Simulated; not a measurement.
CH₄Cl₂SeSn, SMILES `C[Se][SnH]([Cl])[Cl]`. Total charge 0; spin multiplicity 1. Sn: def2 effective core potential.

```xyz
9

C    -1.3021    1.0483   -0.1746
Se    0.5372    1.5430    0.2913
Sn    1.4284   -0.7795    0.2334
Cl    0.1768   -2.0975    1.6829
Cl    0.9827   -1.7017   -1.8536
H    -1.3268    0.5824   -1.1569
H    -1.7153    0.3877    0.5839
H    -1.8582    1.9840   -0.1941
H     3.0773   -0.9667    0.5878
```

(1) List the harmonic frequencies (cm⁻¹, unscaled) at PBE0-D4/def2-TZVP. (Estimate.)

(2) Is this a minimum?

(3) Give the ideal-gas thermochemistry at 298.15 K and 1 bar (rigid rotor, harmonic oscillator; point group Cs, symmetry number 1).

(4) And at 400, 500, 600, 800 and 1000 K?

(5) Rotational constants (cm⁻¹)?

Answers

(1) Computed: 33, 85, 89, 115, 133, 169, 255, 370, 371, 542, 555, 601, 926, 933, 1310, 1460, 1470, 1975, 3081, 3184, 3193.

(2) Yes, all 21 modes are real.

(3) Zero-point energy 124.7 kJ/mol; H(298) − E = 150.9 kJ/mol; entropy 421.1 J/(mol·K), of which translation 179.3, rotation 127.4, vibration 114.3; G(298) − E = 25.4 kJ/mol. Modes under 100 cm⁻¹ are hindered rotations or soft bends, so the harmonic entropy is rough.

(4) 
```json
{"T (K)": "400", "H − E (kJ/mol)": "163.9", "S (J/mol/K)": "458.6", "G − E (kJ/mol)": "-19.5"}
{"T (K)": "500", "H − E (kJ/mol)": "177.8", "S (J/mol/K)": "489.5", "G − E (kJ/mol)": "-66.9"}
{"T (K)": "600", "H − E (kJ/mol)": "192.6", "S (J/mol/K)": "516.5", "G − E (kJ/mol)": "-117.3"}
{"T (K)": "800", "H − E (kJ/mol)": "224.3", "S (J/mol/K)": "562.0", "G − E (kJ/mol)": "-225.3"}
{"T (K)": "1000", "H − E (kJ/mol)": "258.1", "S (J/mol/K)": "599.7", "G − E (kJ/mol)": "-341.5"}
```

(5) 0.04768, 0.02611, 0.02197.

Wall times of runs on this molecule (9 atoms): PBE0-D4/def2-TZVP relaxation, 13 s; PBE0-D4/def2-TZVP vibrational analysis, 2.3 min. They ran on one NVIDIA H100 GPU, with 2 threads of AMD EPYC 7R13. The hosts and some GPUs were shared, so the times are rough. The program was a development build.
